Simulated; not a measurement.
ClH6NSi2 (`N[SiH]([SiH3])Cl`). The species carries charge 0 and has multiplicity 1.

Z-matrix (Å, degrees):
```
Si
Si 1 2.336
Cl 1 2.083 2 106.1
N 1 1.706 2 109.4 3 124.1
H 1 1.482 2 114.7 3 -115.5
H 2 1.488 1 110.7 3 169.6
H 2 1.486 1 110.2 3 48.5
H 2 1.489 1 108.8 3 -71.0
H 4 1.008 1 120.5 2 -47.4
H 4 1.008 1 120.3 2 166.6
```

Question: List the harmonic frequencies (cm⁻¹, unscaled) at PBE0-D4/def2-TZVP. (Best estimate.)

Answer: The calculation gave: 85, 121, 170, 232, 277, 408, 429, 501, 507, 540, 708, 805, 862, 883, 924, 935, 938, 1585, 2212, 2223, 2234, 2238, 3596, 3690.

Question: Is this a minimum?

Answer: Yes, all 24 modes are real.

Question: Give the ideal-gas thermochemistry at 298.15 K and 1 bar (rigid rotor, harmonic oscillator; point group C1, symmetry number 1).

Answer: Zero-point energy 162.1 kJ/mol; H(298) − E = 184.4 kJ/mol; entropy 356.6 J/(mol·K), of which translation 167.7, rotation 115.4, vibration 73.5; G(298) − E = 78.1 kJ/mol. Modes under 100 cm⁻¹ are hindered rotations or soft bends, so the harmonic entropy is rough.

Question: Rotational constants (cm⁻¹)?

Answer: 0.1306, 0.07328, 0.05152.

Wall-clock times of runs on this molecule (10 atoms): PBE0-D4/def2-TZVP relaxation, 60 s; PBE0-D4/def2-TZVP vibrational analysis, 3.4 min. They ran on 2 threads (processor not recorded). The program was a development build.
